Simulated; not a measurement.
Reactions of C2H7BO2, SMILES `BCOCO`.

Computed with an electronic-structure code on PBE0-D4/def2-TZVP structures; ΔE is electronic, products minus reactants. CBS: MP2 limit from def2 TZ/QZ plus the TZ coupled-cluster correction, frozen cores. This one scheme is used for every species. For Se outer-core shells are correlated without core-valence functions, which leaves a few kJ/mol of doubt a bond. Scalar relativity is left out up to krypton. Each species was taken in one conformer, which may not be the lowest. Close contacts that the SMILES don't draw, and that count in the energies: O···B 1.68 Å in `BCO`.

```json
{"reaction": "`BCOCO` + `CC[SiH2]S` → `BC(C)[SiH2]S` + `COCO`", "CCSD/CBS(def2) (kJ/mol)": "-10", "CCSD(T)/CBS(def2) (kJ/mol)": "-13"}
{"reaction": "`BCOCO` + `NC=C=O` → `O=C=CNCO` + `BCO`", "CCSD/CBS(def2) (kJ/mol)": "23", "CCSD(T)/CBS(def2) (kJ/mol)": "18"}
{"reaction": "`BCOCO` + `O=C[SeH]` → `B[Se]C=O` + `COCO`", "CCSD/CBS(def2) (kJ/mol)": "-91", "CCSD(T)/CBS(def2) (kJ/mol)": "-94"}
{"reaction": "`BCOCO` + `C=C([SiH3])S` → `BSC(=C)[SiH3]` + `COCO`", "CCSD/CBS(def2) (kJ/mol)": "-102", "CCSD(T)/CBS(def2) (kJ/mol)": "-107"}
{"reaction": "`BCOCO` + `N#CO` → `BCOC#N` + `OCO`", "CCSD/CBS(def2) (kJ/mol)": "-6", "CCSD(T)/CBS(def2) (kJ/mol)": "-6"}
{"reaction": "`BCOCO` + `C=C=N` → `BCN=C=C` + `OCO`", "CCSD/CBS(def2) (kJ/mol)": "-21", "CCSD(T)/CBS(def2) (kJ/mol)": "-21"}
{"reaction": "`BCOCO` + `C[SiH](F)P` → `BP[SiH](C)F` + `COCO`", "CCSD/CBS(def2) (kJ/mol)": "-41", "CCSD(T)/CBS(def2) (kJ/mol)": "-44"}
{"reaction": "`BCOCO` + `CC(O)F` → `CC(F)OCO` + `BCO`", "CCSD/CBS(def2) (kJ/mol)": "11", "CCSD(T)/CBS(def2) (kJ/mol)": "6"}
{"reaction": "`BCOCO` + NH₃ → `BN` + `COCO`", "CCSD/CBS(def2) (kJ/mol)": "-141", "CCSD(T)/CBS(def2) (kJ/mol)": "-142"}
{"reaction": "`BCOCO` + `F[SiH3]` → `B[SiH2]F` + `COCO`", "CCSD/CBS(def2) (kJ/mol)": "26", "CCSD(T)/CBS(def2) (kJ/mol)": "27"}
```

Largest T1 diagnostic: 0.016, for `B[Se]C=O`.

Wall-clock times of runs on species here (4 to 14 atoms): PBE0-D4/def2-TZVP relaxation (24 runs), 2.4 s to 2.5 min each on 2 to 4 threads, plus one NVIDIA H100 GPU for one of the runs; PBE0-D4/def2-TZVP vibrational analysis (18 runs), 7.5 s to 3.9 min each on 2 to 4 threads. They ran on various AMD EPYC, Arm Neoverse and Intel Xeon processors (where recorded). Some hosts and some GPUs were shared with other jobs. The program was a development build.
